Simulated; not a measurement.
A relaxation, step by step

C3H11AlN, doublet, PBE0-D4/def2-TZVP. Settings:

```yaml
hamiltonian: {xc: pbe0, dispersion: d4}
relax: {f_tol: 0.005, max_steps: 200}
```

Start, a step off a saddle point along its unstable mode:

H1  (-1.344, 0.940, 0.430)
C2  (0.096, 1.628, 0.988)
Al3  (0.212, -0.132, -0.058)
C4  (0.631, -1.654, 1.100)
C5  (0.940, 0.119, -1.860)
N6  (-1.785, 0.171, -0.080)
H7  (0.275, 2.595, 0.536)
H8  (0.140, 1.677, 2.062)
H9  (1.692, -1.620, 1.388)
H10  (0.457, -2.629, 0.622)
H11  (0.053, -1.633, 2.033)
H12  (0.811, -0.758, -2.510)
H13  (2.017, 0.319, -1.797)
H14  (0.490, 0.980, -2.373)
H15  (-2.414, -0.428, 0.459)
H16  (-2.270, 0.425, -0.941)
(Å)

| step | energy less the last (meV) | largest force component (eV/Å) |
| --- | --- | --- |
| 1 | 666.9 | 2.022 |
| 2 | 390.8 | 1.141 |
| 3 | 210.8 | 0.561 |
| 4 | 106.4 | 0.894 |
| 5 | 26.3 | 0.143 |
| 6 | 15.5 | 0.163 |
| 7 | 4.9 | 0.132 |
| 8 | 3.3 | 0.220 |
| 9 | 0.2 | 0.021 |
| 10 | 0.0 | 0.008 |
| 11 | 0.0 | 0.002 |
| 12 | 0.0 | 0.003 |

Step 11, positions (Å) and forces (eV/Å):

```tsv
atom	x	y	z	Fx	Fy	Fz
H1	-2.205	0.835	0.287	0.000	0.000	0.000
C2	0.463	1.777	1.110	0.000	-0.001	-0.001
Al3	0.292	0.108	0.094	0.002	0.000	0.000
C4	0.567	-1.568	1.109	0.000	0.000	0.000
C5	0.863	0.171	-1.799	0.000	0.000	0.000
N6	-1.781	0.031	-0.164	0.000	0.001	0.001
H7	0.632	2.761	0.668	-0.001	0.000	0.000
H8	0.483	1.844	2.200	-0.001	0.000	0.000
H9	1.626	-1.721	1.343	0.000	0.000	-0.001
H10	0.243	-2.457	0.554	0.000	0.000	0.000
H11	0.038	-1.572	2.070	0.000	0.000	0.000
H12	0.541	-0.709	-2.369	0.000	0.000	0.000
H13	1.955	0.206	-1.883	0.000	0.000	0.001
H14	0.488	1.057	-2.324	0.000	0.000	0.000
H15	-2.174	-0.809	0.249	0.000	0.000	-0.001
H16	-2.032	0.048	-1.146	0.000	0.000	0.000
```

Last step (12):

```
atom    x (Å)    y (Å)    z (Å)
  H1  -2.2046   0.8327   0.2900
  C2   0.4621   1.7772   1.1097
 Al3   0.2929   0.1074   0.0941
  C4   0.5672  -1.5680   1.1092
  C5   0.8640   0.1706  -1.7986
  N6  -1.7802   0.0304  -0.1634
  H7   0.6310   2.7611   0.6669
  H8   0.4781   1.8444   2.1995
  H9   1.6269  -1.7234   1.3391
 H10   0.2400  -2.4571   0.5568
 H11   0.0419  -1.5701   2.0719
 H12   0.5371  -0.7065  -2.3700
 H13   1.9558   0.2009  -1.8826
 H14   0.4921   1.0590  -2.3231
 H15  -2.1728  -0.8104   0.2464
 H16  -2.0315   0.0516  -1.1459
```

Hardware: 4 CPU threads of an AMD EPYC 7R13 and a share of one NVIDIA H100, shared host. Wall time 17 s; peak host memory 0.9 GiB.
